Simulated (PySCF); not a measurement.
A side-by-side comparison of computed properties.

First species: C5H12Si.
Geometry (PBE0-D3(BJ)/def2-SVP, Å), atoms numbered from 1 in this order:
```xyz
18
C5H12Si angstrom
Si     2.535   -0.168   -0.044
C      0.909   -0.769    0.702
C     -0.314   -0.450   -0.140
C     -1.725   -0.740    0.416
C     -2.214    0.550   -0.267
C     -0.750    1.020   -0.330
H      2.743   -0.779   -1.395
H      3.689   -0.546    0.830
H      2.535    1.320   -0.202
H      0.802   -0.322    1.707
H      0.992   -1.860    0.859
H     -0.218   -0.925   -1.133
H     -2.203   -1.694    0.145
H     -1.737   -0.644    1.515
H     -2.619    0.349   -1.271
H     -2.935    1.180    0.276
H     -0.407    1.555   -1.229
H     -0.482    1.623    0.554
```

Second species: C₅H₇NO₃.
Cartesian coordinates in Å at the PBE0-D3(BJ)/def2-SVP level; atoms count from 1:
```xyz
16
C5H7NO3 angstrom
C      3.5200   -0.1982    0.2517
C      2.2972    0.2541    0.5041
O      1.2001   -0.4381    0.0527
C     -0.0246    0.0401    0.3303
O     -0.2131    1.0599    0.9463
C     -1.0943   -0.8696   -0.1960
C     -2.3277   -0.2083   -0.8177
N     -2.7254    0.9435   -0.2361
O     -2.9082   -0.7523   -1.7314
H      3.6806   -1.1194   -0.3122
H      4.3844    0.3592    0.6131
H      2.0604    1.1645    1.0587
H     -0.6845   -1.5701   -0.9318
H     -1.4505   -1.4694    0.6604
H     -3.5168    1.4262   -0.6406
H     -2.1247    1.4043    0.4406
```

Levels: PBE0/def2-SVPD for HOMO energy, LUMO energy, HOMO–LUMO gap and static isotropic polarisability; TDDFT PBE0/def2-SVPD for lowest singlet excitation. Geometries: PBE0-D3(BJ)/def2-SVP. Each species is one conformer at its optimised geometry, gas phase, non-relativistic unless stated. Electronic properties by PySCF.

Dipoles, sizes and rotational constants follow the conformer. The torsions of the flexible species, by atom-mapped SMILES:
- `[SiH3:1][CH2:2][CH:3]1[CH2:4][CH2:5][CH2:6]1`: Si1–C2–C3–C4 -173°

The conformers of `C=COC(=O)CC(N)=O` aren't listed.

| property | column X | column Y |
| --- | --- | --- |
| HOMO energy | -7.65 eV | -8.07 eV |
| LUMO energy | -1.08 eV | 0.55 eV |
| HOMO–LUMO gap | 6.57 eV | 8.62 eV |
| lowest singlet excitation | 5.56 eV | 7.52 eV |
| static isotropic polarisability | 82.5 au | 87.2 au |

**Question.** Which column belongs to which species?

**Answer.** Column X is the second species and column Y the first. The first has 18 atoms and 56 electrons, the second 16 and 68.

**Question.** How does each property change from the first species to the second?

**Answer.** HOMO energy +0.42 eV; LUMO energy -1.63 eV; HOMO–LUMO gap -2.05 eV; lowest singlet excitation -1.96 eV; static isotropic polarisability -4.7 au.

On the first: No computed singlet falls in the visible range (750 to 380 nm, 1.65 to 3.26 eV); S1 lies 4.26 eV above its blue end. The principal polarisabilities are 76.0, 82.8 and 102.8 au; their mean is the isotropic value.

On the second: The polarisability is 12.23 Å³ as a volume (1 au = 0.148185 Å³), or 1.21 au for each of the 68 electrons. The 6 singlets span 5.56 to 7.15 eV, and their oscillator strengths add up to 0.48.

Time and hardware: of two timed runs behind this (TDDFT PBE0/def2-SVPD; inputs of 16 to 18 atoms), the shorter needed 95 s of wall time and the longer 4.2 min, on one thread (processor not recorded).
